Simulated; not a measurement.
```yaml
crystal:
  periodic: [false, false, false]
  atoms:
    - {symbol: N, position_ang: [1.221493, -1.086773, 1.298857]}
    - {symbol: C, position_ang: [0.384450, -0.729769, 0.732888]}
    - {symbol: Ge, position_ang: [-0.285053, 0.381021, -0.843328]}
    - {symbol: F, position_ang: [-1.835363, -0.279633, -0.762956]}
    - {symbol: F, position_ang: [-0.054642, 1.845678, -0.806461]}
basis:
  gaussian: {orbitals: def2-TZVPP}
total_charge: -1
hamiltonian: {xc: {name: B97}}
scf: {lower_state_search: off}
```

```sh
$ dft run in.yaml --threads 2 --pin off --events-out ev --progress --plain --max-ram 32768MiB --backend cpu
```

It prints (some lines left out):

```
Functional definition: B97
1036 factors; their error is unknown
mean field evaluation 1: about -64470.1997 eV, gradient 5.3e1 eV
mean field evaluation 2: about -64452.4476 eV, gradient 9.8e1 eV
mean field evaluation 4: about -64475.9858 eV, gradient 1.3e1 eV
mean field evaluation 8: about -64476.3056 eV, gradient 1.5e-1 eV
mean field evaluation 16: about -64476.5345 eV, gradient 1.6e-4 eV
mean field -64476.53450330 eV, -2369.4689392314 hartree, gradient 1.9e-6 eV, S^2 0.000000; 0 other end points of the search recorded, 0 dependent functions left out
reference -64476.53452172 eV, -2369.4689399082 hartree; 32, 32 occupied and 140, 140 virtual orbitals, 1036 factors
Total energy: -64476.53452172 eV, -2369.4689399082 hartree
Checks for a lower state left out: stability, starts, cluster_reference, orbital_swaps, neighbouring_geometries, increment
```

Hardware: 2 threads of a server CPU on a shared host. Wall time 3.7 s, peak host memory 0.4 GiB.
